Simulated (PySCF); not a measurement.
Rows and methods have been separated. Pair them.

Species: VOCl3 (singlet state).
SMILES: `[O]=[V]([Cl])([Cl])[Cl]`

The closed-shell ground state was solved 3 times with PySCF (density fitting, gas phase), always in the pcSseg-1 (pcSseg-2 on V) basis (162 functions), with these functionals: B3LYP, PBE and PBE0. Isolated species at its PBE0-D3(BJ)/def2-SVP geometry, gas phase.

```tsv
row	total energy (Eh)	HOMO (eV)	LUMO (eV)	dipole (D)
P	-2399.1935	-8.39	-5.19	0.43
Q	-2399.2433	-9.81	-4.52	0.37
R	-2400.0642	-9.51	-4.69	0.44
```

Which functional belongs to which row?

P = PBE, Q = PBE0, R = B3LYP. By rising HOMO–LUMO gap: PBE (GGA) 3.20 eV; B3LYP (global hybrid, 20 % exact exchange) 4.82 eV; PBE0 (global hybrid, 25 % exact exchange) 5.29 eV. Total energies of different functionals aren't bounds to one another; each is stationary for its own functional.


Rows and methods have been separated. Pair them.

H2O.
SMILES: `O`

The closed-shell ground state was solved 3 times with PySCF (density fitting, gas phase), always with B3LYP, in these basis sets: 6-31G, 6-31G* and STO-3G. Geometry: GFN2-xTB; no solvent, vibrations or thermal averaging.

| row | total energy (Eh) | HOMO (eV) | LUMO (eV) | dipole (D) |
| --- | --- | --- | --- | --- |
| P | -76.4066 | -7.89 | 1.86 | 2.03 |
| Q | -76.3856 | -7.92 | 1.57 | 2.42 |
| R | -75.3118 | -3.87 | 9.52 | 1.66 |

Which basis belongs to which row?

P = 6-31G*, Q = 6-31G, R = STO-3G. From the lowest total energy up: 6-31G* (18 functions) 0 eV; 6-31G (13 functions) +0.57 eV; STO-3G (7 functions) +29.79 eV.


Which level of theory gave which numbers?

Species: ZnMe2, C2H6Zn (singlet state).
SMILES: `[CH3][Zn][CH3]`

The closed-shell ground state was solved 3 times with PySCF (density fitting, gas phase), always in the pcSseg-1 (pcSseg-2 on Zn) basis (137 functions), with these functionals: B3LYP, PBE and PBE0. Isolated species at its PBE0-D3(BJ)/def2-SVP geometry, gas phase.

```tsv
row	total energy (Eh)	HOMO (eV)	LUMO (eV)
P	-1858.8845	-7.17	0.65
Q	-1858.8574	-6.03	-0.14
R	-1859.3008	-6.94	0.33
```

Q: Which functional belongs to which row?

A: P = PBE0, Q = PBE, R = B3LYP. By rising HOMO–LUMO gap: PBE (GGA) 5.89 eV; B3LYP (global hybrid, 20 % exact exchange) 7.27 eV; PBE0 (global hybrid, 25 % exact exchange) 7.82 eV. Total energies of different functionals aren't bounds to one another; each is stationary for its own functional.


Which level of theory gave which numbers?

Compound: NH3.
InChI=1S/H3N/h1H3

The closed-shell ground state was solved 3 times with PySCF (density fitting, gas phase), always with B97-2, in these basis sets: ANO-RCC-VDZP, MINI and pcseg-1. Isolated species at its GFN2-xTB geometry, gas phase.

```
row  total energy (Eh)  HOMO (eV)  LUMO (eV)  dipole (D)
  P           -56.0644      -7.04       5.23        2.02
  Q           -56.5573      -7.10       0.37        1.48
  R           -56.5235      -7.03       1.56        1.71
```

Question: Which basis belongs to which row?

Answer: P = MINI, Q = ANO-RCC-VDZP, R = pcseg-1. From the lowest total energy up: ANO-RCC-VDZP (29 functions) 0 eV; pcseg-1 (29 functions) +0.92 eV; MINI (8 functions) +13.41 eV.

Run times: 12 timed runs behind this (inputs of 3 to 9 atoms) took 0.1 to 23 s of wall time each (median 3.2 s), on one thread of Intel Xeon at 2.3 GHz (where recorded). For example: B3LYP/STO-3G NMR shielding (3 atoms), 0.1 s; B3LYP/6-31G NMR shielding (3 atoms), 0.2 s; B97-2/pcseg-1 NMR shielding (4 atoms), 0.41 s; PBE/pcSseg-1 Zn:pcSseg-2 NMR shielding (9 atoms), 7.8 s; B3LYP/pcSseg-1 V:pcSseg-2 NMR shielding (5 atoms), 15 s; PBE/pcSseg-1 V:pcSseg-2 NMR shielding (5 atoms), 23 s. This isn't a like-for-like benchmark. Some hosts were shared with other jobs.
